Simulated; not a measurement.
Values are calculated unless marked as measured or tabulated.
Species: Ds. Configuration: [Rn] 5f14 6d9 7d1 (a chosen configuration; the ground configuration is not known). Level of theory: scalar-relativistic Kohn-Sham, PBEsol, spin-unpolarised, spherical densities, finite nucleus; Fermi nuclear charge, rms radius 6.05 fm (estimated from 0.836 A^(1/3) + 0.57 fm) (a radial shooting solver on a logarithmic mesh with Libxc functionals).

Normalised radial functions P(r) = r R(r), r in bohr:

r	5p	5d	6d
0.003253	0.0731	0.0016	0.0005
0.004662	0.1213	0.0040	0.0012
0.00663	0.1931	0.0097	0.0030
0.009502	0.2957	0.0235	0.0072
0.01351	0.4146	0.0540	0.0166
0.01937	0.5115	0.1196	0.0368
0.02776	0.4859	0.2427	0.0747
0.03947	0.2223	0.4258	0.1308
0.05657	-0.2942	0.6117	0.1871
0.08044	-0.6970	0.5949	0.1797
0.1153	-0.3803	0.1276	0.0326
0.1639	0.6090	-0.6237	-0.1962
0.235	0.9109	-0.8287	-0.2373
0.3368	-0.4130	0.1672	0.0975
0.4789	-1.6122	1.3376	0.3918
0.6865	-1.2201	1.3527	0.1164
0.9761	-0.3762	0.6155	-0.4854
1.399	-0.0435	0.1278	-0.8142
1.989	-0.0017	0.0115	-0.7029
2.851	0.0000	0.0003	-0.3995
4.087	0.0000	0.0000	-0.1487
5.811	0.0000	0.0000	-0.0343
8.329	0.0000	0.0000	-0.0040
11.84	0.0000	0.0000	-0.0002
16.98	0.0000	0.0000	0.0000
24.14	0.0000	0.0000	0.0000
34.6	0.0000	0.0000	0.0000

5p: eigenvalue -452.62 eV, 3 radial nodes at r = 0.0467, 0.133, 0.309 bohr, <r> = 0.542 bohr, 90 % of the charge inside 0.767 bohr. 5d: eigenvalue -248.38 eV, 2 radial nodes at r = 0.123, 0.322 bohr, <r> = 0.614 bohr, 90 % of the charge inside 0.885 bohr. 6d: eigenvalue -11.168 eV, 3 radial nodes at r = 0.121, 0.310, 0.737 bohr, <r> = 1.87 bohr, 90 % of the charge inside 2.85 bohr.

Run time: the run behind this took 0.22 s of wall time on one thread (processor not recorded).
